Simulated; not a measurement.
All-electron atom: Rn LXIII in [Ar] 3d6 (the NIST ground configuration). Method: scalar-relativistic Kohn-Sham, PBE, spin-polarised, spherical densities, point nucleus; open shells are filled with parallel spins first (spin-orbit coupling, left out, can overturn this in heavy ions); computed with a radial shooting solver on a logarithmic mesh with Libxc functionals.

Radial electron density D(r) = 4 pi r^2 rho(r):

r (bohr),D(r) (e/bohr),spin D(r)
0.0005831,7.285,-0.000292
0.0007354,10.18,-0.000407
0.0009349,14.27,-0.000567
0.001179,19.62,-0.000775
0.001487,26.67,-0.00104
0.00189,36.10,-0.00140
0.002384,47.49,-0.00181
0.003006,61.10,-0.00229
0.003821,76.96,-0.00280
0.004819,92.82,-0.00323
0.006078,107.2,-0.00341
0.007726,117.7,-0.00284
0.009744,121.2,-0.000157
0.01229,117.8,0.00905
0.01562,110.0,0.0403
0.0197,105.9,0.134
0.02484,113.0,0.402
0.03158,133.4,1.15
0.03983,153.4,2.87
0.05023,154.2,6.45
0.06386,128.9,12.9
0.08053,101.8,21.3
0.1016,99.00,28.8
0.1291,110.0,30.1
0.1628,95.55,22.8
0.2053,53.09,11.6
0.261,16.00,3.44
0.3292,2.512,0.562
0.4151,0.1708,0.0419
0.5278,0.003554,0.000998

D(r) has 3 maxima, at r = 0.00974, 0.0453, 0.132 bohr, and minima at 0.0195, 0.0923 bohr, inside which lie 1.89, 11.10 electrons.

Cost: the calculation behind this needed 0.15 s of wall time on one thread (processor not recorded).
